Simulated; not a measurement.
All-electron atom: the thulium ion Tm7+ in [Kr] 4d10 4f11 5s2 5p3.

Method: Dirac Kohn-Sham, PBE, spin-unpolarised, spherical densities, finite nucleus; open shells fill j = l - 1/2 first; Fermi nuclear charge, rms radius 5.2256 fm; computed with a radial shooting solver on a logarithmic mesh with Libxc functionals.

Energy parts (Ry):
total: -27134.0856
kinetic: 30042.7648
electron-nucleus: -66755.1874
Hartree: 10144.3602
exchange-correlation: -566.0232

Orbitals (lengths in bohr, moments of r in powers of bohr; r(90%) holds 90 % of the orbital's charge):
orbital  occ.  eigenvalue (Ry)  r(90%)      <r^2>  small-component weight
1s1/2       2        -4359.550  0.0363  0.0005486                6.68e-02
2s1/2       2        -741.9277   0.131   0.008457                1.50e-02
2p1/2       2        -707.6428   0.116   0.006089                1.50e-02
2p3/2       4        -635.6006   0.126   0.007305                1.38e-02
3s1/2       2        -173.0973   0.324    0.05571                4.84e-03
3p1/2       2        -157.9896   0.316    0.05147                4.78e-03
3p3/2       4        -142.7775   0.335    0.05827                4.42e-03
3d3/2       4        -116.9724   0.307    0.04577                4.31e-03
3d5/2       6        -113.6479   0.313    0.04765                4.20e-03
4s1/2       2        -40.61828   0.714     0.2790                1.57e-03
4p1/2       2        -34.53270   0.735     0.2904                1.48e-03
4p3/2       4        -31.08091   0.780     0.3273                1.35e-03
4d3/2       4        -21.04891   0.842     0.3649                1.17e-03
4d5/2       6        -20.41613   0.858     0.3790                1.13e-03
5s1/2       2        -11.14953    1.62      1.457                3.76e-04
5p1/2       2         -9.28847    1.76      1.703                3.24e-04
5p3/2       1         -8.70311    1.86      1.899                2.95e-04
4f5/2       6         -8.15969    1.13     0.5770                7.63e-04
4f7/2       5         -8.05715    1.14     0.5907                7.50e-04

The highest occupied level is 4f7/2 at -109.62 eV. Summed over all electrons, <r^2> = 21.79 bohr^2, which gives a Langevin (diamagnetic) susceptibility term of -17.3 x 10^-6 cm^3/mol. For comparison, the ionisation energy in NIST's Atomic Spectra Database is 133 eV (theoretical). In exact Kohn-Sham theory the highest level is minus the ionisation energy, but local and semilocal functionals leave it too shallow, through self-interaction and a potential that decays too fast; potentials with the right tail come closer. The density falls to 0.001 e/bohr^3 at r = 2.60 bohr. The electron density at the nucleus is 9.499e+05 e/bohr^3.

Beside tabulated values, note that spin-unpolarised runs miss the spin-polarisation part of the exchange energy of open shells.

Cost: the calculation behind this took 0.16 s on one thread (processor not recorded).
